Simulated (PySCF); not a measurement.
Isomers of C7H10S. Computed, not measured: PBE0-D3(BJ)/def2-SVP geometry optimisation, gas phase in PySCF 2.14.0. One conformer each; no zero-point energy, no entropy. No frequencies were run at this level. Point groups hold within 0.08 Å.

Task: Rank from lowest to highest electronic energy at this level (kcal/mol).
A. `[CH3:1][C:2](=[S:3])[C@H:4]1[CH:5]=[C:6]([CH3:7])[CH2:8]1` with C1–C2–C4–C5 -28°
B. `[CH2:1]=[CH:2][C@@H:3]1[CH2:4][CH2:5][C:6](=[S:7])[CH2:8]1` with C1–C2–C3–C4 -123°, C2–C3–C4–C5 -163°, C3–C4–C5–C6 31°, C4–C5–C6–S7 169°, C5–C6–C8–C3 -13°
C. `[CH3:1][CH:2]([CH3:3])[c:4]1[cH:5][cH:6][cH:7][s:8]1` with C1–C2–C4–C5 116°

Result: C (0.0), B (21.2), A (39.0).

As drawn, the lowest has an aromatic ring, which the highest lacks; the highest has a four-membered ring, a C=S bond and a C=C bond outside aromatic rings, which the lowest lacks.

```json
{"SMILES": "CC(C)c1cccs1", "E (Eh)": "-670.18256", "E rel (kcal/mol)": "0.0", "dipole (D)": "0.66", "point group": "Cs", "A, B, C (MHz)": "3291, 1252, 1128"}
{"SMILES": "C=C[C@@H]1CCC(=S)C1", "E (Eh)": "-670.14876", "E rel (kcal/mol)": "21.2", "dipole (D)": "2.70", "point group": "C1", "A, B, C (MHz)": "4507, 868.0, 762.3"}
{"SMILES": "CC(=S)[C@H]1C=C(C)C1", "E (Eh)": "-670.12047", "E rel (kcal/mol)": "39.0", "dipole (D)": "3.55", "point group": "C1", "A, B, C (MHz)": "4515, 885.6, 830.4"}
```

Cost: 3 timed runs behind this (PBE0-D3(BJ)/def2-SVP geometry optimisation; inputs of 18 atoms) took 47 s to 5.1 min of wall time each, on one thread of Arm Neoverse N1 (where recorded). Some hosts were shared, so the times are rough.
